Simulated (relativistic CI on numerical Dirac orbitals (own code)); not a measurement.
# One change at a time: Pa³⁰⁺

Base calculation: Dirac-Coulomb-Breit CI, KLI orbitals optimised for each configuration, model QED, unscaled Slater integrals.

Configurations in the expansion (outside the closed core [Kr] 4d10): 4f14 5s, 4f14 5p, 4f13 5s2, 4f14 5d, 4f12 5s 5p2, 4f14 5f, 4f13 5s 5p, 4f13 5p2, 4f12 5s2 5p, 4f14 5g, 4f12 5s 5d2, 4f13 5p 5d, 4f13 5s 5d, 4f12 5s2 5d, 4f14 6s, 4f12 5s 5p 5d. Levels of other configurations are missing.

Variants: (1) one mean potential for all configurations. Shifts of the energy above 4f14 5s 2S_1/2, in cm⁻¹, for the lowest level and the first level of each name with at least 55 % of one term (blank where a level changes its place among those of its configuration and J or its character, or is not in the variant):

```csv
Level,Base,Δ(1)
4f14 5s 2S_1/2,0,0
4f14 5p 2P°_1/2,535488,+38
4f14 5p 2P°_3/2,1081451,-613
4f13 5s2 2F°_7/2,1111484,+1817
4f13 5s2 2F°_5/2,1196325,+2489
4f13 5s 5p 4G_5/2,1668250,+2674
4f14 5d 2D_3/2,1916246,-904
4f14 5d 2D_5/2,2017429,-1007
4f13 5s 5p 4G_11/2,2128467,+3581
4f13 5s 5p 2D_3/2,2139819,+3716
4f13 5s 5p 4F_9/2,2151783,+3584
4f13 5s 5p 4D_1/2,2203015,+4322
4f13 5s 5p 2F_5/2,2326535,+4053
4f13 5p2 4F°_9/2,2703263,+3640
```

At this charge energies of transitions that change n are usually good to better than 1 %, and those within a shell (Δn = 0) to a few per cent.

Ionisation energy from the two ground configurations alone: base 1032.94 eV. The NIST ASD value (theoretical) is 1060 eV. The gap of more than 2 % comes from missing correlation, or from a tabulated value that is itself an estimate.

LS names give the leading component of a level, which can be under half, so a name can repeat, a term be missing and a line seem to break the LS rules.

Of two timed runs behind this, the shorter took 1.8 s of wall time and the longer 2.5 s, on one thread (processor not recorded).
